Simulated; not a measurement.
All-electron atom: Cn I in [Rn] 5f14 6d10 7s2 (a chosen configuration; the ground configuration is not known). Method: non-relativistic Kohn-Sham, r2SCAN, spin-polarised, spherical densities, point nucleus; meta-GGA in the generalised Kohn-Sham scheme; relativity is left out, which matters for an element this heavy; computed with a radial shooting solver on a logarithmic mesh with Libxc functionals.

Radial electron density D(r) = 4 pi r^2 rho(r):

r (bohr)  D(r) (e/bohr)
0.001965          31.90
0.002325          41.20
0.002728          51.85
0.003227          64.92
0.003817          79.68
0.00448           94.78
0.005299          110.7
0.006219          124.8
0.007356          136.8
0.008702          144.4
0.01021           146.8
0.01208           144.7
0.01418           140.5
0.01677           137.8
0.01984           141.7
0.02328           154.5
0.02754           176.1
0.03232           198.5
0.03823           214.1
0.04486           214.9
0.05307           203.4
0.06277           192.3
0.07367           195.0
0.08714           210.8
0.1023            220.6
0.121             207.4
0.1431            177.9
0.1679            162.0
0.1986            169.8
0.2331            175.0
0.2758            147.5
0.3236            101.3
0.3828            71.46
0.4528            73.34
0.5314            79.03
0.6286            67.26
0.7377            46.37
0.8727            30.32
1.032             23.54
1.211             20.02
1.433             15.34
1.682             10.36
1.989             6.105
2.353             3.417
2.762             1.985
3.267             1.152
3.834            0.6768
4.535            0.3551
5.322            0.1658
6.295           0.06036
7.447           0.01692
8.739          0.003810
10.34         0.0005731

D(r) has 5 maxima, at r = 0.0102, 0.0417, 0.102, 0.224, 0.523 bohr, and minima at 0.0168, 0.0664, 0.171, 0.408 bohr, inside which lie 1.87, 11.39, 31.70, 61.94 electrons.

Run time: the calculation behind this took 0.33 s (wall time) on one thread (processor not recorded).
